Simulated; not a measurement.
Born–Oppenheimer molecular dynamics of ClH₅OSi₂ (9 atoms, charge 0, multiplicity 1). It starts from a relaxed structure.

These are results of an electronic-structure code, RHF/def2-SVP, not measurements.

```
ensemble        : NVT, Langevin thermostat
time step       : 0.5 fs
steps asked     : 100
set temperature : 300 K
friction        : 0.01 /fs
seed            : 620691
```

Frames 2.5 fs apart, positions in Å, forces in eV/Å.

Velocities at 20 fs (Å/ps):

```
Si 0.36 2.10 2.44
O 1.96 2.99 2.45
Si -1.03 -2.09 -3.69
H 1.56 3.19 -3.10
H -8.15 15.64 -9.99
H 16.30 1.98 1.19
Cl 2.21 1.44 4.45
H -7.42 7.24 2.82
H -8.11 -17.25 -29.55
```

```xyz
9
Properties=species:S:1:pos:R:3:forces:R:3 time_fs=20 energy_less_start_eV=0.124 T=185
Si -0.027 0.031 -0.206 -1.42 0.47 -0.22
O -0.859 -0.084 1.180 -0.19 -0.20 0.30
Si -1.400 -0.476 2.687 0.14 0.13 0.37
H -2.538 -1.410 2.563 0.02 0.01 -0.01
H -0.355 -1.085 3.572 -0.12 0.03 -0.48
H -1.817 0.764 3.375 -0.13 0.01 -0.09
Cl 1.907 -0.132 0.220 1.94 -0.26 0.32
H -0.228 1.330 -0.836 -0.13 0.31 0.00
H -0.421 -0.993 -1.152 -0.11 -0.49 -0.19
9
Properties=species:S:1:pos:R:3:forces:R:3 time_fs=22.5 energy_less_start_eV=0.150 T=141
Si -0.028 0.037 -0.201 -1.64 -0.20 -1.32
O -0.855 -0.077 1.187 -0.13 -0.22 -0.12
Si -1.402 -0.479 2.679 -0.19 0.78 0.42
H -2.536 -1.400 2.560 -0.17 -0.15 -0.04
H -0.372 -1.049 3.538 0.42 -0.42 -0.02
H -1.789 0.770 3.382 -0.22 -0.09 -0.17
Cl 1.914 -0.130 0.231 1.62 -0.22 0.22
H -0.252 1.356 -0.830 -0.01 -0.11 0.16
H -0.440 -1.037 -1.214 0.31 0.62 0.88
9
Properties=species:S:1:pos:R:3:forces:R:3 time_fs=25 energy_less_start_eV=0.182 T=112
Si -0.033 0.045 -0.201 -1.47 -0.22 -1.41
O -0.852 -0.071 1.191 -0.10 -0.21 -0.45
Si -1.405 -0.483 2.670 -0.36 1.33 0.54
H -2.547 -1.383 2.555 -0.25 -0.27 -0.05
H -0.361 -1.029 3.497 0.64 -0.66 0.27
H -1.782 0.781 3.385 -0.19 -0.33 -0.27
Cl 1.922 -0.129 0.239 1.23 -0.15 0.10
H -0.288 1.378 -0.817 0.13 -0.34 0.20
H -0.442 -1.044 -1.228 0.39 0.85 1.06
9
Properties=species:S:1:pos:R:3:forces:R:3 time_fs=27.5 energy_less_start_eV=0.094 T=195
Si -0.039 0.055 -0.202 -0.88 0.02 -0.65
O -0.850 -0.066 1.192 -0.20 -0.17 -0.49
Si -1.407 -0.485 2.665 -0.18 0.89 0.56
H -2.570 -1.381 2.543 0.04 -0.15 0.01
H -0.314 -1.026 3.459 0.25 -0.57 0.17
H -1.788 0.764 3.375 -0.23 -0.14 -0.10
Cl 1.931 -0.129 0.247 0.84 -0.05 -0.01
H -0.322 1.375 -0.802 0.19 -0.09 0.07
H -0.424 -1.010 -1.181 0.16 0.26 0.44
9
Properties=species:S:1:pos:R:3:forces:R:3 time_fs=30 energy_less_start_eV=0.116 T=214
Si -0.049 0.066 -0.204 0.24 0.74 0.63
O -0.846 -0.061 1.190 -0.44 -0.11 -0.19
Si -1.408 -0.486 2.662 0.40 -0.17 0.66
H -2.595 -1.388 2.527 0.45 0.09 0.08
H -0.251 -1.059 3.444 -0.63 -0.14 -0.28
H -1.801 0.735 3.366 -0.26 0.22 0.15
Cl 1.944 -0.129 0.254 0.42 0.06 -0.12
H -0.330 1.372 -0.785 0.13 0.27 -0.14
H -0.394 -0.969 -1.106 -0.30 -0.95 -0.78
9
Properties=species:S:1:pos:R:3:forces:R:3 time_fs=32.5 energy_less_start_eV=0.137 T=206
Si -0.061 0.081 -0.208 0.90 0.31 0.65
O -0.840 -0.058 1.186 -0.71 -0.01 0.23
Si -1.408 -0.488 2.659 0.90 -0.62 0.43
H -2.588 -1.387 2.514 0.34 0.00 0.07
H -0.223 -1.106 3.413 -0.98 0.15 -0.36
H -1.824 0.713 3.357 -0.22 0.44 0.33
Cl 1.957 -0.129 0.260 -0.01 0.16 -0.25
H -0.329 1.387 -0.777 0.07 0.33 -0.27
H -0.392 -0.998 -1.071 -0.30 -0.75 -0.83
9
Properties=species:S:1:pos:R:3:forces:R:3 time_fs=35 energy_less_start_eV=0.098 T=220
Si -0.072 0.096 -0.210 1.16 -0.49 -0.35
O -0.837 -0.057 1.179 -0.94 0.08 0.59
Si -1.405 -0.492 2.658 0.83 0.17 0.32
H -2.547 -1.390 2.515 -0.21 -0.31 -0.03
H -0.251 -1.143 3.365 -0.55 0.12 -0.02
H -1.849 0.725 3.369 0.04 -0.04 0.06
Cl 1.968 -0.129 0.265 -0.39 0.22 -0.35
H -0.318 1.427 -0.785 0.08 -0.13 -0.12
H -0.405 -1.053 -1.084 -0.02 0.38 -0.10
9
Properties=species:S:1:pos:R:3:forces:R:3 time_fs=37.5 energy_less_start_eV=0.180 T=133
Si -0.082 0.108 -0.212 1.39 -0.78 -1.05
O -0.834 -0.056 1.176 -1.04 0.19 0.76
Si -1.403 -0.496 2.656 0.03 0.99 0.06
H -2.526 -1.397 2.500 -0.50 -0.36 -0.07
H -0.308 -1.180 3.318 0.30 -0.19 0.52
H -1.861 0.744 3.391 0.27 -0.58 -0.24
Cl 1.978 -0.129 0.267 -0.68 0.26 -0.42
H -0.303 1.462 -0.804 0.09 -0.57 0.10
H -0.420 -1.080 -1.108 0.14 1.03 0.35
9
Properties=species:S:1:pos:R:3:forces:R:3 time_fs=40 energy_less_start_eV=0.185 T=109
Si -0.088 0.116 -0.215 1.78 -0.63 -0.86
O -0.834 -0.054 1.174 -1.04 0.26 0.86
Si -1.402 -0.499 2.654 -0.67 0.68 -0.07
H -2.535 -1.426 2.483 -0.17 0.07 -0.03
H -0.350 -1.238 3.303 0.56 -0.18 0.62
H -1.863 0.741 3.408 0.36 -0.73 -0.35
Cl 1.986 -0.129 0.267 -0.87 0.29 -0.45
H -0.292 1.458 -0.824 0.03 -0.43 0.14
H -0.412 -1.047 -1.106 0.02 0.67 0.13
9
Properties=species:S:1:pos:R:3:forces:R:3 time_fs=42.5 energy_less_start_eV=0.167 T=159
Si -0.091 0.123 -0.220 2.16 -0.44 0.13
O -0.839 -0.053 1.175 -0.84 0.33 0.65
Si -1.402 -0.499 2.651 -0.63 -0.81 0.07
H -2.557 -1.457 2.469 0.27 0.55 0.01
H -0.372 -1.309 3.328 0.13 0.30 0.21
H -1.849 0.701 3.408 0.20 -0.23 -0.09
Cl 1.992 -0.130 0.266 -1.02 0.30 -0.46
H -0.281 1.431 -0.827 -0.07 0.22 -0.05
H -0.404 -0.984 -1.096 -0.21 -0.22 -0.47
9
Properties=species:S:1:pos:R:3:forces:R:3 time_fs=45 energy_less_start_eV=0.246 T=86
Si -0.092 0.129 -0.222 2.35 -0.43 0.96
O -0.845 -0.047 1.178 -0.58 0.35 0.35
Si -1.405 -0.500 2.648 -0.36 -2.12 0.10
H -2.568 -1.469 2.462 0.42 0.72 -0.01
H -0.399 -1.358 3.374 -0.15 0.68 -0.20
H -1.835 0.655 3.400 -0.06 0.53 0.35
Cl 1.996 -0.129 0.267 -1.11 0.30 -0.46
H -0.271 1.406 -0.834 -0.15 0.87 -0.22
H -0.407 -0.932 -1.102 -0.37 -0.90 -0.87
9
Properties=species:S:1:pos:R:3:forces:R:3 time_fs=47.5 energy_less_start_eV=0.177 T=169
Si -0.086 0.133 -0.223 1.95 -0.51 0.66
O -0.853 -0.037 1.184 -0.24 0.30 -0.12
Si -1.407 -0.507 2.648 0.12 -1.57 0.45
H -2.549 -1.430 2.458 -0.17 0.19 -0.12
H -0.420 -1.371 3.410 -0.14 0.70 -0.38
H -1.825 0.643 3.418 -0.05 0.52 0.30
Cl 1.999 -0.129 0.269 -1.16 0.27 -0.46
H -0.261 1.426 -0.843 -0.09 0.52 -0.01
H -0.413 -0.921 -1.152 -0.22 -0.42 -0.33
```

Of the whole run (50 fs, mean temperature of the second half 163 K): The mean temperature of the second half is 46 % below the set value. A run of 0.05 ps of so small a system gives no equilibrium averages.

Run time: 2.2 min on 1 thread of Arm Neoverse V2 (shared host), peak memory 0.17 GiB.
